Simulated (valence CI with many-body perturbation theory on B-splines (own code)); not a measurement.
## Mc44+: magnetic and hyperfine properties of the levels

Method: relativistic CI+MBPT: three valence electrons over a frozen Dirac-Fock core [Xe] 4f14, a basis of 7 s, 7 p, 8 d, 6 f, 4 g, 1 h functions for each j, with the one-electron correlation potential Σ1, the two-electron term Σ2, the three-electron term Σ3, Breit, model QED; selected CI, second order for the rest, scaled by the run's own slope (own B-spline code, finite nucleus).

The last digits are not significant, and no measured levels were compared; by estimate large intervals hold to a few tenths of a per cent, small ones and those within an open d or f shell to about a per cent. Excitations out of the core, of the other parity, are not computed and may begin above about 141 eV (a cautious bound); beyond it only levels of the ground parity were kept, without lifetimes. The start configuration was taken from a lighter ion of the sequence.

A/g_I is the dipole constant over the nuclear g factor μ/I (μ in nuclear magnetons, uniformly magnetised nucleus), B/Q the quadrupole constant per barn. Both hold the static response of the core; the bare values leave it out. Large factors of s and p1/2 electrons are usually good to 5 to 10 %; those of open d and f shells near neutrality can be off by tens of per cent, and small factors of p3/2, d and f electrons come from cancelling terms and can be off by a factor of two or in sign, in half-filled shells by more. B is blank for J = 1/2, where it vanishes, and for nearly pure S terms. Energies count from the lowest level.

Levels are named by their leading jj configuration (3d3/2^4 stands for four electrons in 3d with j = 3/2), which in mixed levels can hold well under half, so a name can repeat and another be missing. Letters in brackets count levels of one name in rising energy.

| Level | E (cm⁻¹) | g | A/g_I (MHz) | A/g_I bare | B/Q (MHz/b) | B/Q bare |
| --- | --- | --- | --- | --- | --- | --- |
| (5d3/2^3) J=3/2 | 0 | 0.760 | 45500 | 45900 | -40100 | -37500 |
| (5d3/2^2 5d5/2) J=5/2 [a] | 362610 | 1.064 | 22300 | 25100 | -22500 | -21400 |
| (5d3/2^2 5d5/2) J=3/2 | 376600 | 1.157 | 15800 | 19800 | -4110 | -3700 |
| (5d3/2^2 5d5/2) J=1/2 | 392170 | 1.777 | -32600 | -24100 |  |  |
| (5d3/2^2 5d5/2) J=9/2 | 392200 | 1.027 | 26100 | 29000 | 37300 | 33100 |
| (5d3/2^2 5d5/2) J=7/2 | 393090 | 1.034 | 25200 | 28100 | 15600 | 13700 |
| (5d3/2^2 5d5/2) J=5/2 [b] | 457910 | 1.205 | 12300 | 16700 | 63100 | 57400 |
| (5d3/2 5d5/2^2) J=7/2 [a] | 749430 | 1.144 | 15700 | 19000 | -9710 | -9300 |
| (5d3/2 5d5/2^2) J=9/2 | 765080 | 1.133 | 17400 | 21000 | 5850 | 4350 |
| (5d3/2 5d5/2^2) J=3/2 [a] | 775040 | 1.099 | 20700 | 24300 | -34100 | -31100 |
| (5d3/2 5d5/2^2) J=1/2 | 783340 | 1.551 | -18500 | -13100 |  |  |
| (5d3/2 5d5/2^2) J=5/2 [a] | 783810 | 1.341 | -620 | 3850 | 37400 | 34000 |
| (5d3/2 5d5/2^2) J=11/2 | 791130 | 1.086 | 20900 | 24100 | 73100 | 66900 |
| (5d3/2 5d5/2^2) J=7/2 [b] | 812270 | 1.078 | 22000 | 25300 | 16600 | 15800 |
| (5d3/2 5d5/2^2) J=5/2 [b] | 813100 | 1.073 | 23000 | 26500 | -13500 | -12300 |
| (5d3/2 5d5/2^2) J=3/2 [b] | 867880 | 0.850 | 40800 | 42700 | 50100 | 46100 |
| (5d5/2^3) J=9/2 | 1151900 | 1.181 | 12700 | 16200 | 2210 | 2110 |
| (5d5/2^3) J=3/2 | 1185300 | 1.176 | 12900 | 16300 | 768 | 725 |
| (5d5/2^3) J=5/2 | 1212700 | 1.181 | 12700 | 16200 | 1930 | 1840 |

The run behind this needed 46 s of wall time on one thread of Intel Xeon at 2.3 GHz. The host was shared with other jobs, which can slow a run.
